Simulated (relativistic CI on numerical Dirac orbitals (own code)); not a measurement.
Rn⁴⁵⁺: q coefficients and field-shift factors

These numbers are calculated, not measured: Dirac-Coulomb-Breit CI, KLI orbitals optimised for each configuration, derivatives by finite differences, unscaled Slater integrals, QED left out (own radial code, finite nucleus).

CI space (outside the closed core [Ar] 3d10): 4s²4p⁶4d⁵, 4s²4p⁶4d⁴4f, 4s²4p⁴4d⁷, 4s4p⁶4d⁶, 4p⁶4d⁷, 4s²4p⁶4d⁴5s, 4s²4p⁶4d³5s², 4p⁶4d⁵5s². Levels of other configurations are missing.

With x = (α/α₀)² − 1 an excitation energy changes as ω = ω₀ + qx; K = 2q/ω₀ is the relative enhancement. Terms are leading LS components, so labels can repeat. The field-shift factor is F = δν/δ⟨r²⟩ for the transition from the lowest level.

Lowest level 4s²4p⁶4d⁵ ²D5/2.

```
           Level  ω₀ (cm⁻¹)  q (cm⁻¹)     K  F (GHz/fm²)
 4s²4p⁶4d⁵ ⁶S5/2     270175    328900  2.44         17.5
 4s²4p⁶4d⁵ ⁴G7/2     319538    324000  2.03         17.4
 4s²4p⁶4d⁵ ⁴D3/2     322847    327000  2.03         16.4
4s²4p⁶4d⁵ ²H11/2     331919    321700  1.94         18.7
 4s²4p⁶4d⁵ ²G9/2     350015    326600  1.87         18.1
 4s²4p⁶4d⁵ ²D5/2     361754    331500  1.83         17.4
 4s²4p⁶4d⁵ ⁴P1/2     374088    343400  1.84         16.8
 4s²4p⁶4d⁵ ²F7/2     379922    327300  1.72         16.8
 4s²4p⁶4d⁵ ²D3/2     444681    345700  1.56         19.3
 4s²4p⁶4d⁵ ⁶S5/2     582120    649900  2.23         33.4
 4s²4p⁶4d⁵ ⁴D7/2     620522    654500  2.11         33.7
4s²4p⁶4d⁵ ⁴G11/2     629450    650900  2.07         35.4
 4s²4p⁶4d⁵ ⁴G9/2     633948    651800  2.06         34.2
```

At this charge energies of transitions that change n are usually good to better than 1 %, and those within a shell (Δn = 0) to a few per cent.
